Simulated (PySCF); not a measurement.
Fill in the blanks.

In(SMe2)Cl3, C₂H₆Cl₃InS.
Cartesian coordinates in Å at the PBE0-D3(BJ)/def2-SVP level; atoms count from 1:
```
atom  x, y, z in Å
In1    0.6556    0.7205   -1.8174
S2     0.3872    0.6174    0.7989
C3     0.8740   -1.1060    1.0405
C4    -1.4177    0.5088    0.8265
H5     0.3689   -1.7444    0.3016
H6     0.6385   -1.4122    2.0682
H7     1.9603   -1.1446    0.8802
H8    -1.7573   -0.2508    0.1078
H9    -1.7552    0.2786    1.8456
H10   -1.7888    1.4970    0.5212
Cl11   2.9725    0.5303   -2.0985
Cl12  -0.5244    2.7052   -2.2151
Cl13  -0.5830   -1.2519   -2.2375
```

| property | level | value |
| --- | --- | --- |
| rotational constants A, B, C | PBE0-D3(BJ)/def2-SVP | ? |
| dipole moment | wB97X-D/def2-SVPD | 6.02 D |
| HOMO energy | wB97X-D/def2-SVPD | -10.37 eV |
| LUMO energy | wB97X-D/def2-SVPD | -0.49 eV |
| lowest singlet excitation | TDDFT wB97X-D/def2-SVPD | 5.69 eV (218 nm, f = 0.000) |
| lowest triplet excitation (Tamm–Dancoff) | TDA wB97X-D/def2-SVPD | ? |
| static isotropic polarisability | wB97X-D/def2-SVPD | ? |
| vertical ionisation energy | ΔSCF wB97X-D/def2-SVPD | 10.50 eV |
| vertical electron affinity | ΔSCF wB97X-D/def2-SVPD | 0.45 eV |
| 13C chemical shifts (computed TMS as zero) by class | GIAO PBE0/pcSseg-1 (def2-TZVP on In) | 21.3 (C3/C4) ppm |
| 1H chemical shifts (computed TMS as zero) by class | GIAO PBE0/pcSseg-1 (def2-TZVP on In) | 2.46 (H5/H6/H7/H8/H9/H10) ppm |
| isotropic shieldings of nuclei other than C and H, by class | GIAO PBE0/pcSseg-1 (def2-TZVP on In) | 574 (S2), 969 (Cl11/Cl12/Cl13) ppm |

Gas-phase values; electronic properties from PySCF, density fitting. Isolated species at its PBE0-D3(BJ)/def2-SVP geometry, gas phase. Atoms past krypton carry effective core potentials; spin–orbit coupling is left out. Atoms bound to In lack the heavy atom's spin–orbit term in their shielding, so their NMR values are less reliable. NMR classes are plain means over equivalent atoms (diastereotopic ones count apart unless rotation or inversion swaps them), as if these changed places fast; in this geometry the members of some classes differ.

Task: What is the lowest triplet excitation (Tamm–Dancoff)?

Result: 5.24 eV.

Task: What are the rotational constants A, B, C?

Result: 0.821, 0.693, 0.604 GHz.

Task: Give the static isotropic polarisability.

Result: 121.5 au.

The vertical singlet–triplet gap S1 − T1 is 0.45 eV (TDDFT singlet less Tamm–Dancoff triplet; S1: HOMO−1→LUMO, weight 0.92; T1: HOMO→LUMO, weight 0.87). The polarisability is 18.01 Å³ as a volume (1 au = 0.148185 Å³). From the two ΔSCF values, the fundamental gap I − A is 10.05 eV and the Mulliken electronegativity (I + A)/2 is 5.48 eV. The largest Löwdin shares of the LUMO are 0.34 on In1, 0.18 on Cl11, 0.18 on Cl12 and 0.17 on Cl13. No computed singlet falls in the visible range (750 to 380 nm, 1.65 to 3.26 eV); S1 lies 2.43 eV above its blue end. The ΔSCF ionisation energy exceeds −ε(HOMO) by 0.13 eV with wB97X-D.

For the TDDFT job (wB97X-D/def2-SVPD), time: 5.1 min of wall time (with the writing of density and orbital grids); peak memory 1.3 GiB. Hardware: Intel Xeon Platinum 8375C at 2.90 GHz, one thread, shared host with 48 logical CPUs at a one-minute load of 11.
